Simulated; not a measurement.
Compare A (`O=C([SiH3])BO`) with its isomer B (`O=CBO[SiH3]`).

Isolated molecules relaxed with PBE0-D4/def2-TZVP; ΔE leaves out vibrations. CBS: MP2 limit from def2 TZ/QZ plus the TZ coupled-cluster correction, frozen cores. Functionals use def2-TZVPP. B3LYP here is the variant with VWN-RPA as its local correlation; programs differ in this. One conformer a species, not always the lowest.

A:

Z-matrix (Å, degrees):
```
Si
C 1 1.928
H 1 1.488 2 107.9
H 1 1.488 2 107.8 3 -116.8
H 1 1.482 2 110.6 3 121.6
B 2 1.629 1 124.1 3 58.1
O 2 1.222 1 120.6 3 -121.9
O 6 1.334 2 114.0 1 179.9
H 6 1.195 2 125.6 1 -0.1
H 8 0.974 6 108.5 2 0.0
```

B:

Z-matrix (Å, degrees):
```
Si
O 1 1.678
H 1 1.480 2 111.0
H 1 1.480 2 111.0 3 -126.6
H 1 1.485 2 103.4 3 116.7
B 2 1.332 1 134.2 3 63.2
C 6 1.614 2 116.4 1 0.0
H 6 1.198 2 120.4 1 -180.0
O 7 1.213 6 118.7 2 0.1
H 7 1.112 6 122.5 2 -179.9
```

Question: Which isomer does CCSD(T)/CBS put lower? Give the gap. (Estimate.)

Answer: the program gave: B, by 99.1 kJ/mol.

Question: Give E(B) − E(A) in kJ/mol with B3LYP, r2SCAN-D4, PBE-D4, HF/def2-TZVPP, CCSD(T)/def2-TZVPP, MP2/def2-TZVPP, ωB97M-V. (Estimate.)

Answer: Computed: B3LYP -95.1, r2SCAN-D4 -92.8, PBE-D4 -77.9, HF/def2-TZVPP -121.0, CCSD(T)/def2-TZVPP -99.0, MP2/def2-TZVPP -103.8, ωB97M-V -97.8. None reverses the order clearly.

Largest T1 diagnostic: 0.016.

From PBE to PBE0 (25 % exact exchange), in def2-TZVPP and without D4, E(B) − E(A) moves by −10.1 kJ/mol. In def2-TZVPP, CCSD(T) changes the Hartree–Fock value by +22.1 kJ/mol (the triples alone add +3.9 kJ/mol) and MP2 changes it by +17.3 kJ/mol.

Wall times of runs on species here (10 atoms): PBE-D4/def2-TZVPP single point (2 runs), 1.8 to 2.2 s each; PBE0-D4/def2-TZVPP single point (2 runs), 1.9 to 2.2 s each; B97M-V/def2-TZVPP single point, 8.5 s; wB97M-V/def2-TZVPP single point (2 runs), 7.5 to 9.5 s each; CCSD(T)/def2-TZVPP single point (2 runs), 76 s to 1.7 min each; PBE0-D4/def2-TZVP vibrational analysis, 1.9 min. They ran on 4 threads of Arm Neoverse V2 (where recorded). Some hosts were shared with other jobs. The program was a development build.
